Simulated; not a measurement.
Values are calculated unless marked as measured or tabulated.
Task: Valence configurations of U I (all share [Rn]). Level of theory: Dirac Kohn-Sham, LDA (Slater exchange, Perdew-Wang correlation), spin-unpolarised, spherical densities, finite nucleus; open shells are shared between the two j in proportion to 2j + 1; Fermi nuclear charge, rms radius 5.8571 fm (a radial shooting solver on a logarithmic mesh with Libxc functionals). Order these by energy: 5f3 7s2 7p1; 5f3 6d1 7s1 7p1; 5f3 6d1 7p2; 5f4 6d1 7s1; 5f3 6d1.5 7s1.5; 5f4 7s2; 5f3 7s1 7p2; 5f3 6d3; 5f3 6d1 7s2; 5f3 6d2 7s1.

Result: From the lowest, in eV above it: 5f3 6d1 7s2 0.000; 5f4 7s2 0.044; 5f3 6d1.5 7s1.5 0.970; 5f3 7s2 7p1 1.605; 5f3 6d2 7s1 1.978; 5f4 6d1 7s1 2.292; 5f3 6d1 7s1 7p1 3.197; 5f3 6d3 4.084; 5f3 7s1 7p2 5.241; 5f3 6d1 7p2 6.613. NIST lists [Rn] 5f3 6d1 7s2 as the ground configuration; this level of theory agrees among the configurations tried. The energies are those of spherical spin-averaged densities, not of single terms.

Run times: 10 timed runs behind this took 0.21 to 0.33 s of wall time each (median 0.23 s), on one thread (processor not recorded).
